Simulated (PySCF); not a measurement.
Can point charges reproduce the dipole moment of `PCC/P=P/CC(F)(F)F`?

Coordinates (GFN2-xTB, Å) and charges (e) from the PBE0/pcSseg-1 density (PySCF):

```tsv
atom	x	y	z	Mulliken	IAO	Hirshfeld	ESP-fitted
F1	2.973	0.471	1.759	-0.2666	-0.2844	-0.0963	-0.1419
C2	3.285	-0.053	0.564	+0.7742	+0.8083	+0.2520	+0.3635
F3	4.625	-0.120	0.514	-0.2673	-0.2830	-0.0996	-0.1938
F4	2.845	-1.321	0.581	-0.2645	-0.2852	-0.0968	-0.1305
C5	2.695	0.742	-0.570	-0.5179	-0.4824	-0.1462	+0.0784
P6	0.840	0.889	-0.265	+0.0873	+0.1098	+0.0515	-0.2211
P7	0.271	-0.692	-1.403	+0.1766	+0.1554	+0.0655	-0.2372
C8	-1.577	-0.714	-1.155	-0.4837	-0.4335	-0.1160	+0.6055
C9	-2.173	0.359	-0.262	-0.5059	-0.4295	-0.1167	+0.0578
P10	-4.026	0.245	-0.094	+0.1368	+0.1944	+0.0759	-0.3543
H11	3.150	1.735	-0.553	+0.1843	+0.1806	+0.0545	+0.0894
H12	2.940	0.243	-1.509	+0.1867	+0.1752	+0.0478	+0.0617
H13	-1.820	-1.709	-0.765	+0.1755	+0.1607	+0.0445	-0.1211
H14	-2.019	-0.659	-2.157	+0.1727	+0.1592	+0.0432	-0.1232
H15	-1.947	1.357	-0.652	+0.1770	+0.1539	+0.0333	+0.0324
H16	-1.750	0.303	0.747	+0.1811	+0.1560	+0.0347	+0.0398
H17	-4.266	0.063	-1.458	+0.0258	-0.0282	-0.0161	+0.0968
H18	-4.055	-1.132	0.139	+0.0278	-0.0272	-0.0154	+0.0981
```

Task: Compute μ = Σ q r for each scheme (1 e·Å = 4.803 D) and compare with the dipole of the full density.

Result: The full density gives (-0.93, 0.20, -2.18) D, 2.38 D in size; dipole vectors point from the negative to the positive end.

| scheme | μx | μy | μz | size (D) | share of the full size (%) | angle to the full dipole (°) |
| --- | --- | --- | --- | --- | --- | --- |
| Mulliken | -3.00 | 0.96 | -2.52 | 4.04 | 169 | 28 |
| IAO | -2.47 | 1.59 | -2.45 | 3.82 | 160 | 29 |
| Hirshfeld | -1.19 | 0.51 | -0.98 | 1.62 | 68 | 30 |
| ESP-fitted | -0.96 | 0.22 | -2.20 | 2.41 | 101 | 1 |

Task: Which set comes closest?

Result: Length of the difference vector: ESP-fitted 0.04 D, Hirshfeld 1.27 D, IAO 2.09 D, Mulliken 2.23 D. Closest: ESP-fitted. ESP charges are fitted to the potential around the molecule, whose slowest-falling term is the dipole's. The schemes that divide the density aren't constrained to reproduce the dipole.

Task: What is left for the Hirshfeld atoms' own dipoles?

Result: The Hirshfeld atoms' densities add up to the full density, so μ = Σ q r + Σ (atomic dipoles). The atomic dipoles sum to (-0.93, 0.20, -2.18) − (-1.19, 0.51, -0.98) = (0.26, -0.31, -1.20) D, 1.27 D in size.

Task: With the origin at the mean of the coordinates, (0.000, 0.000, -0.363) Å, which are the largest single terms, by size, of the Hirshfeld dipole along the direction of the full one?

Result: C2 -2.59, F1 +1.42, F3 +1.26, F4 +0.97, C8 -0.71 D; all 18 atoms together +1.40 D. The single terms depend on the origin, their sum doesn't.

Task: Give the size of the full dipole in other units.

Result: 2.38 D = 0.938 au = 0.496 e·Å = 7.95 × 10⁻³⁰ C·m.

The structure is a single GFN2-xTB conformer in the gas phase; no vibrational or solvent corrections.

Cost: the PBE0/pcSseg-1 NMR shielding run behind this (18 atoms in its input) took 61 s of wall time on one thread of Arm Neoverse V1, with a peak memory of 1 GiB. The host was shared, so the time is rough.
